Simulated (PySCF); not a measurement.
A mixed set of molecules.

All values: CAM-B3LYP/def2-SVPD (PySCF) at GFN2-xTB geometries, gas phase, one conformer each. Core orbitals are frozen in the response; Δα² is half the sum of the squared differences of the principal polarisabilities.

(1) Rank by polarisability anisotropy Δα, lowest first.
A. `[CH3:1]/[C:2]([F:3])=[P:4]\[c:5]1[cH:6][cH:7][o:8][cH:9]1` with C2–P4–C5–C6 59°
B. `[CH3:1][C:2]1=[CH:3][CH2:4][CH2:5][P:6]1[NH2:7]` with C5–P6–N7–H 67° and -166°, C2–C3–C4–C5 13°, C3–C4–C5–P6 -21°, C4–C5–P6–N7 -82°, C1–C2–P6–C5 170°
C. `[CH3:1][O:2][c:3]1[cH:4][cH:5][cH:6][p:7][c:8]1[F:9]` with C1–O2–C3–C4 0°
D. `Cc1oc(Cl)cp1`

(2) Rank by mean static polarisability, lowest first.
A. `CC1=PC=C(Cl)O1`
B. `C/C(F)=P\c1ccoc1`
C. `CC1=CCCP1N`
D. `c1(F)c(OC)cccp1`

Answers

(1) B (3.50 Å³), A (6.41 Å³), D (6.79 Å³), C (8.89 Å³).

(2) A (12.93 Å³), C (13.23 Å³), B (14.43 Å³), D (14.70 Å³).

All values together:

| SMILES | formula | μ (D) | HOMO (eV) | LUMO (eV) | α (Å³) | Δα (Å³) | electrons | α per electron (Å³) |
| --- | --- | --- | --- | --- | --- | --- | --- | --- |
| CC1=CCCP1N | C5H10NP | 1.76 | -7.83 | 1.06 | 13.23 | 3.50 | 62 | 0.213 |
| Cc1oc(Cl)cp1 | C4H4ClOP | 0.93 | -7.83 | 0.06 | 12.93 | 6.79 | 68 | 0.190 |
| C/C(F)=P\c1ccoc1 | C6H6FOP | 2.54 | -7.87 | -0.46 | 14.43 | 6.41 | 74 | 0.195 |
| COc1cccpc1F | C6H6FOP | 3.91 | -8.20 | -0.55 | 14.70 | 8.89 | 74 | 0.199 |

Conformers: `[CH3:1][C:2]1=[CH:3][CH2:4][CH2:5][P:6]1[NH2:7]` with C5–P6–N7–H 67° and -166°, C2–C3–C4–C5 13°, C3–C4–C5–P6 -21°, C4–C5–P6–N7 -82°, C1–C2–P6–C5 170°; `[CH3:1]/[C:2]([F:3])=[P:4]\[c:5]1[cH:6][cH:7][o:8][cH:9]1` with C2–P4–C5–C6 59°; `[CH3:1][O:2][c:3]1[cH:4][cH:5][cH:6][p:7][c:8]1[F:9]` with C1–O2–C3–C4 0°.

Timing: 4 timed runs behind this (TDDFT CAM-B3LYP/def2-SVPD; inputs of 11 to 17 atoms) took 48 s to 2.2 min of wall time each, on one thread (processor not recorded).
